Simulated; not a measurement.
Coupled-cluster diagnostics for the cluster Si₆C₃.

Geometry of the singlet (B3LYP-D4/def2-SVP):

```
atom   x (Å)   y (Å)   z (Å)
 Si1   1.989   0.646   0.913
 Si2  -0.958   1.868  -1.304
 Si3   1.587   1.877  -1.111
 Si4   1.477  -1.612   0.918
 Si5  -0.726  -2.590   0.196
 Si6  -2.371   0.558   0.322
  C7  -1.321  -0.902   0.461
  C8   0.060  -0.545   0.160
  C9   0.263   0.701  -0.555
```

Correlated methods freeze 33 core orbitals. Another isomer (singlet) lies 0.63 eV lower at PBE0-D4/def2-TZVP; other spin states weren't run for this one.

Q: Estimate the CCSD(T) correlation energy, the shares of MP2 and (T), T1 and the reference's ⟨S²⟩ for: charge 0, singlet, own geometry in def2-SVP; and the rough time on 4 threads of Arm Neoverse V1 on a shared host.

A: 
```json
{"state": "charge 0, singlet, own geometry", "basis": "def2-SVP", "correlation (eV)": "-28.466", "MP2 share (%)": "91.5", "(T) share (%)": "7.6", "T1": "0.036", "⟨S²⟩ (pure)": "0.00 (0.00)", "wall time": "27 s", "remarks": "large T1 (0.036), restricted SCF unstable"}
```
Customary marks for T1 are 0.02 (closed shells), 0.045 (open shells) and about 0.05 (3d metals). T1 exceeds 0.02 in 1 of 1 rows and 0.045 in 0; the higher it lies, the less the single-reference result can be trusted.
